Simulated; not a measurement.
Question: These are the eigenvalues of the occupied orbitals of an atom or ion with whole-number occupations (eV). Method: scalar-relativistic Kohn-Sham, PBE, spin-polarised, spherical densities, finite nucleus; Fermi nuclear charge, rms radius of each element as measured or else 0.836 A^(1/3) + 0.57 fm; computed with a radial shooting solver on a logarithmic mesh with Libxc functionals.

| orbital | eigenvalue |
|---|---|
| 1s up | -104172.3 |
| 1s down | -104172.2 |
| 2s up | -19189.13 |
| 2s down | -19189.08 |
| 2p up | -16185.79 |
| 2p down | -16185.71 |
| 3s up | -4799.040 |
| 3s down | -4798.970 |
| 3p up | -3954.790 |
| 3p down | -3954.711 |
| 3d up | -3169.561 |
| 3d down | -3169.486 |
| 4s up | -1216.181 |
| 4s down | -1216.064 |
| 4p up | -939.7698 |
| 4p down | -939.6466 |
| 4d up | -643.8416 |
| 4d down | -643.7045 |
| 4f up | -324.0130 |
| 4f down | -323.8649 |
| 5s up | -293.2562 |
| 5s down | -292.9318 |
| 5p up | -210.5793 |
| 5p down | -210.2472 |
| 5d up | -119.8586 |
| 5d down | -119.2471 |
| 6s up | -83.2973 |
| 6s down | -80.6620 |
| 6p up | -62.5206 |

Which element is it, and in what charge state? The configuration may be excited. Open shells, if any, are filled with parallel spins first.

Answer: Z = 88, radium, charge +5: Ra5+ in [Hg] 6p3. The list shows which subshells hold electrons but not how many an open one holds; the 1s level, -3828.3 hartree, gives Z - s = 87.5 by -(Z - s)^2/2, which with screening and relativity narrows Z to a few neighbours, and the depths of the outer levels then fix element, charge and occupations together.

Time and hardware: the calculation behind this took 0.31 s (wall time) on one thread (processor not recorded).
